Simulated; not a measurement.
Q: Ionisation of neutral curium, [Rn] 5f7 6d1 7s2, to [Rn] 5f7 7s2 as the strength of local exchange is varied. Calculated with a radial shooting solver on a logarithmic mesh with Libxc functionals: scalar-relativistic Kohn-Sham, Slater X-alpha exchange (alpha = 2/3 is LDA exchange), no correlation, spin-unpolarised, spherical densities, finite nucleus; Fermi nuclear charge, rms radius 5.8153 fm.

| alpha | E(Cm) (hartree) | exchange (hartree) | IE (eV) | -e of the level emptied (eV) | <r> of it (bohr) |
|---|---|---|---|---|---|
| 0.556 | -31092.8154 | -402.7763 | 3.576 | 0.690 (6d) | 3.636 |
| 0.608 | -31130.8398 | -441.0092 | 3.940 | 0.947 (6d) | 3.476 |
| 0.666 | -31173.3090 | -483.7661 | 4.367 | 1.263 (6d) | 3.329 |
| 0.667 | -31174.0417 | -484.5043 | 4.375 | 1.268 (6d) | 3.326 |
| 0.83 | -31293.7208 | -605.3056 | 5.687 | 2.304 (6d) | 3.019 |
| 0.919 | -31359.2677 | -671.6584 | 6.468 | 2.951 (6d) | 2.891 |
| 0.956 | -31386.5592 | -699.3250 | 6.806 | 3.235 (6d) | 2.844 |
| ? | -31165.9824 | -476.3858 | 4.292 | 1.206 (6d) | 3.352 |

Which alpha was used in the last row?

A: alpha = 0.656. NIST Atomic Spectra Database: 5.992 eV (measured). The Delta-SCF value meets it near alpha = 0.86. Spin polarisation and multiplet splitting are left out, so open shells lie too high by an amount that depends on their filling. Spin-orbit splitting is averaged out at the scalar-relativistic level.

Beside tabulated values, note that spin-unpolarised runs miss the spin-polarisation part of the exchange energy of open shells, and scalar-relativistic runs lack spin-orbit coupling.

Time and hardware: 16 timed runs behind this took 0.16 to 0.18 s of wall time each (median 0.17 s), on one thread (processor not recorded).
